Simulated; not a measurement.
The magnesium ion Mg2+, configuration [Ne]. All-electron calculation, non-relativistic Kohn-Sham, LDA (Slater exchange, Perdew-Wang correlation), spin-polarised, spherical densities, point nucleus. Program: a radial shooting solver on a logarithmic mesh with Libxc functionals.

Unscreened Slater integrals over Kohn-Sham orbitals (eV). They are taken over the spin-up orbitals.

F0(2p,2p): 36.777
F2(2p,2p): 16.615
F0(2p,2s): 35.854
G1(2p,2s): 21.497
F0(2p,1s): 52.603
G1(2p,1s): 6.5714
F0(2s,2s): 35.343
F0(2s,1s): 50.217
G0(2s,1s): 3.8474
F0(1s,1s): 194.91

Time and hardware: the run behind this needed 0.11 s of wall time on one thread (processor not recorded).
